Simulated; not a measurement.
Input:

Input:
```yaml
crystal:
  periodic: [false, false, false]
  atoms:
    - {symbol: Si, position_ang: [-1.39887271, -0.16414786, 0.47656893]}
    - {symbol: Ge, position_ang: [0.71829352, 0.06818890, -0.28933928]}
    - {symbol: H, position_ang: [-2.04104576, 0.15862180, 1.79913044]}
    - {symbol: H, position_ang: [-2.52328256, -0.73141747, -0.34729843]}
    - {symbol: H, position_ang: [1.16315373, 0.68882081, 1.13506005]}
basis:
  gaussian:
    orbitals: def2-TZVPD
hamiltonian:
  xc: {name: CAM-B3LYP}
total_charge: -1
output: {forces: true}
```

Question: Predict the final energy.

Answer: -2368.42288 Eh (CAM-B3LYP/def2-TZVPD). The basis has 124 functions.

It need not be the lowest isomer of its formula. Whether it binds its extra electron was not tested at this geometry.
